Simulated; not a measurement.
Computed with an electronic-structure code on PBE0-D4/def2-TZVP structures; ΔE is electronic, products minus reactants. CCSD(T)/CBS is the MP2 limit (def2-TZVPP, def2-QZVPP) plus CCSD(T) − MP2 in def2-TZVPP, frozen cores. This one scheme is used for every species. Functionals use def2-TZVPP. Each species was taken in one conformer, which may not be the lowest.

`N[SiH](F)OCF` + H₂ → `FCO[SiH2]F` + NH₃  (hydrogenolysis of the Si–N bond)

`N[SiH](F)OCF`:

```xyz
11

N     1.967    0.855   -0.140
Si    0.725   -0.250   -0.394
F     0.802   -1.575    0.501
O    -0.658    0.506    0.072
C    -1.828   -0.118    0.431
F    -2.420   -0.687   -0.674
H     2.013    1.457    0.665
H     2.835    0.806   -0.643
H     0.739   -0.705   -1.793
H    -2.516    0.635    0.822
H    -1.658   -0.923    1.153
```

H₂:

Cartesian coordinates in Å:
```
H -0.137 -0.282 -0.202
H 0.137 0.282 0.202
```

`FCO[SiH2]F`:

```xyz
9

F     0.132   -1.808   -0.710
C    -0.510   -1.226    0.357
O    -0.746    0.107    0.109
Si    0.349    1.247   -0.322
F     1.530    1.275    0.752
H    -1.471   -1.729    0.484
H     0.133   -1.361    1.233
H     0.963    0.967   -1.634
H    -0.379    2.527   -0.269
```

NH₃:

Z-matrix (Å, degrees):
```
N
H 1 1.013
H 1 1.013 2 107.1
H 1 1.013 2 107.1 3 -114.5
```

```csv
species,ωB97M-V energy (Eh)
`N[SiH](F)OCF`,-660.46756
H₂,-1.16132
`FCO[SiH2]F`,-605.05456
NH₃,-56.55141
```

(1) Work out ΔE.

Largest T1 diagnostic among the species: 0.012.

Answers

(1) ΔE = (-605.05456) + (-56.55141) − (-660.46756) − (-1.16132) = 0.02291 Eh = +14.4 kcal/mol. CCSD(T)/CBS gives +13.9 kcal/mol.

The D4 term adds +1.9 kcal/mol with B3LYP and +1.0 kcal/mol with PBE0; it sums over pairs of atoms, weighted by their polarisabilities, and B3LYP, whose exchange is more repulsive, gets the larger term. In def2-TZVPP, CCSD(T) changes the Hartree–Fock value by +2.6 kcal/mol (the triples alone add +0.6 kcal/mol) and MP2 changes it by +3.9 kcal/mol.

B3LYP here is the variant with VWN-RPA as its local correlation; programs differ in this.

Wall times of runs on species here (2 to 11 atoms): B97M-V/def2-TZVPP single point (3 runs), 0.15 to 7.5 s each; wB97M-V/def2-TZVPP single point (4 runs), 0.15 to 12 s each; PBE0-D4/def2-TZVP relaxation (4 runs), 0.15 to 51 s each; CCSD(T)/def2-TZVPP single point (4 runs), 0.1 s to 5.3 min each. They ran on 2 to 4 threads of various AMD EPYC and Arm Neoverse processors (where recorded). Some hosts were shared, so the times are rough. The program was a development build.
